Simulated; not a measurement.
Start from `C[Si]1(Br)CO1` and change one atom or group to get `C[SiH]1CO1`.

PBE0-D4/def2-TZVP geometries, multiplicity 1.

Scalar relativity is left out up to krypton. Spin–orbit coupling is left out; it splits and shifts lone-pair levels of the heavy atoms by tenths of an eV.

```tsv
property	`C[Si]1(Br)CO1`
HOMO energy (B3LYP/def2-TZVPP) / eV	-7.36
HOMO–LUMO gap (B3LYP/def2-TZVPP) / eV	7.18
LUMO energy (PBE/def2-TZVPP) / eV	-0.82
LUMO energy (PBE0/def2-TZVPP) / eV	0.07
HOMO–LUMO gap (ωB97M-V/def2-TZVPP) / eV	11.67
HOMO–LUMO gap (PBE/def2-TZVPP) / eV	5.46
```

Question: What does the change do to each property? (Estimate.)

Answer: Computed: 
```csv
property,`C[SiH]1CO1`,shift
HOMO energy (B3LYP/def2-TZVPP) / eV,-7.15,0.21
HOMO–LUMO gap (B3LYP/def2-TZVPP) / eV,7.03,-0.15
LUMO energy (PBE/def2-TZVPP) / eV,-0.74,0.08
LUMO energy (PBE0/def2-TZVPP) / eV,0.12,0.05
HOMO–LUMO gap (ωB97M-V/def2-TZVPP) / eV,11.47,-0.20
HOMO–LUMO gap (PBE/def2-TZVPP) / eV,5.36,-0.10
```

With PBE0 the HOMO rises by 0.22 eV and the LUMO rises by 0.05 eV, so the gap narrows by about 0.17 eV. PBE moves the HOMO by 0.20 eV and ωB97M-V by 0.18 eV.

Positive LUMOs are unbound, so they and the gaps depend on the basis.

B3LYP here is the variant with VWN-RPA as its local correlation; programs differ in this.

Wall-clock times of runs on species here (10 atoms): PBE0-D4/def2-TZVPP single point (2 runs), 3.1 to 4.1 s each; B97M-V/def2-TZVPP single point (2 runs), 12 s each; PBE0-D4/def2-TZVP relaxation (2 runs), 23 to 45 s each; PBE0-D4/def2-TZVP vibrational analysis (2 runs), 2.3 to 3.1 min each. They ran on 2 to 4 threads of Arm Neoverse V1 or Arm Neoverse V2. The hosts were shared, and the program was a development build.
